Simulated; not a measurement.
Conformers of C₂H₅FNSi (`C=C[Si](N)F`) radical, each relaxed with PBE0-D4/def2-TZVP. CBS adds the triple-zeta coupled-cluster correction to the MP2 limit.

Not all of them had a frequency check.

Conformer A:

Cartesian coordinates in Å:
```
C -1.393 0.404 -0.866
C -0.159 0.887 -0.719
Si 0.922 0.465 0.719
N 0.575 -1.120 1.228
F 2.446 0.699 0.248
H -2.029 0.690 -1.698
H -1.817 -0.299 -0.154
H 0.212 1.608 -1.445
H 0.874 -1.478 2.119
H 0.368 -1.856 0.569
```

Conformer B:

Z-matrix (Å, degrees):
```
C
C 1 1.333
H 1 1.086 2 121.4
H 1 1.087 2 122.1 3 179.2
Si 2 1.854 1 122.3 3 5.6
H 2 1.088 1 119.0 3 179.8
F 5 1.609 2 109.7 1 -122.1
N 5 1.716 2 111.7 1 -6.2
H 8 1.007 5 120.1 2 81.9
H 8 1.009 5 117.9 2 -137.2
```

(1) Which is lowest in electronic energy at CCSD(T)/CBS (frozen core, def2 sets), and by how much? (An estimate is asked.)

(2) Give the energies relative to A (kJ/mol) with r2SCAN-D4/def2-TZVPP, B3LYP-D4/def2-TZVPP, ωB97X-V/def2-TZVPP, B2PLYP/def2-TZVPP, MP2/def2-TZVPP, HF/CBS(def2), CCSD/CBS(def2). (An estimate is asked.)

## Answers

(1) The program gave: A; B lies 2.4 kJ/mol higher.

(2) Computed: 
| level | B |
| --- | --- |
| r2SCAN-D4/def2-TZVPP | 2.9 |
| B3LYP-D4/def2-TZVPP | 2.4 |
| ωB97X-V/def2-TZVPP | 2.6 |
| B2PLYP/def2-TZVPP | 2.9 |
| MP2/def2-TZVPP | 0.0 |
| HF/CBS(def2) | 5.7 |
| CCSD/CBS(def2) | 2.9 |

B3LYP here is the variant with VWN-RPA as its local correlation; programs differ in this.

Wall-clock times of runs on species here (10 atoms): PBE0-D4/def2-TZVPP single point (2 runs), 4.3 to 7 s each on 2 to 4 threads; CCSD(T)/def2-TZVPP single point (2 runs), 9 s to 20 min each on 2 to 4 threads, plus one NVIDIA H100 GPU for one of the runs. They ran on AMD EPYC 7R13 or Arm Neoverse V2. The hosts and some GPUs were shared with other jobs. The program was a development build.
